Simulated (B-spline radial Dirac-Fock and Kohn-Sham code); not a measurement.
Method: Dirac-Fock energy differences between relaxed states, corrected for Breit and QED terms. Computed with a radial atomic solver. Correlation and solid-state effects are left out.

**Question.** An atom or ion in its tabulated ground configuration has these computed binding energies (the last is its least bound level). Which is it?

| level | binding energy (eV) |
| --- | --- |
| 1s | 141956.5 |
| 2p1/2 | 26678.5 |
| 3p1/2 | 6822.8 |
| 4p1/2 | 1796.9 |
| 4p3/2 | 1421.9 |
| 5d5/2 | 176.5 |
| 5f | 39.64 |

**Answer.** Fm³⁺: Z = 100 with 97 electrons, [Rn] 5f11. The hydrogen-like estimate √(E/Ry) = 102.1 for the K level lies 2.1 above Z (screening lowers it, relativity raises it); the outermost level, at 39.64 eV, fixes the charge.

**Question.** An atom or ion in its tabulated ground configuration has these computed binding energies (the last is its least bound level). Which is it?

```
level  binding energy (eV)
   1s              15490.5
   2s               3029.1
2p1/2               2839.7
2p3/2               2784.8
   3s               1149.8
```

**Answer.** Kr²⁴⁺: Z = 36 with 12 electrons, [Ne] 3s2. The hydrogen-like estimate √(E/Ry) = 33.7 for the K level lies 2.3 below Z; the outermost level, at 1149.8 eV, fixes the charge.

**Question.** An atom or ion in its tabulated ground configuration has these computed binding energies (the last is its least bound level). Which is it?

| level | binding energy (eV) |
| --- | --- |
| K | 101960.6 |
| L2 | 20821.6 |
| L3 | 18085.5 |
| M2 | 7436.6 |
| M3 | 6779.3 |
| M4 | 6306.7 |
| M5 | 6168.9 |

**Answer.** Rn⁵⁸⁺: Z = 86 with 28 electrons, [Ar] 3d10. The hydrogen-like estimate √(E/Ry) = 86.6 for the K level lies 0.6 above Z (screening lowers it, relativity raises it); the outermost level, at 6168.9 eV, fixes the charge.
